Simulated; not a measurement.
Results of a calculation; reference values are marked as such.
All-electron atom: Th88+ in [He]. Code: a radial shooting solver on a logarithmic mesh with Libxc functionals. Model: Dirac Kohn-Sham, LB94 model potential, spin-unpolarised, spherical densities, finite nucleus; Fermi nuclear charge, rms radius 5.7848 fm.

Normalised radial functions P(r) = r R(r) (large component), r in bohr:

| r | 1s1/2 |
|---|---|
| 0.001005 | 2.7076 |
| 0.001247 | 3.1209 |
| 0.00156 | 3.5955 |
| 0.001936 | 4.0934 |
| 0.002422 | 4.6420 |
| 0.003006 | 5.1862 |
| 0.003761 | 5.7406 |
| 0.004705 | 6.2470 |
| 0.005839 | 6.6430 |
| 0.007306 | 6.8989 |
| 0.009067 | 6.9360 |
| 0.01134 | 6.6998 |
| 0.01408 | 6.1746 |
| 0.01761 | 5.3304 |
| 0.02204 | 4.2509 |
| 0.02735 | 3.1121 |
| 0.03421 | 1.9952 |
| 0.04246 | 1.1238 |
| 0.05312 | 0.5133 |

1s1/2: eigenvalue -123438 eV, 0 radial nodes, <r> = 0.0140 bohr, 90 % of the charge inside 0.0259 bohr.

Run time: the calculation behind this took 0.01 s of wall time on one thread (processor not recorded).
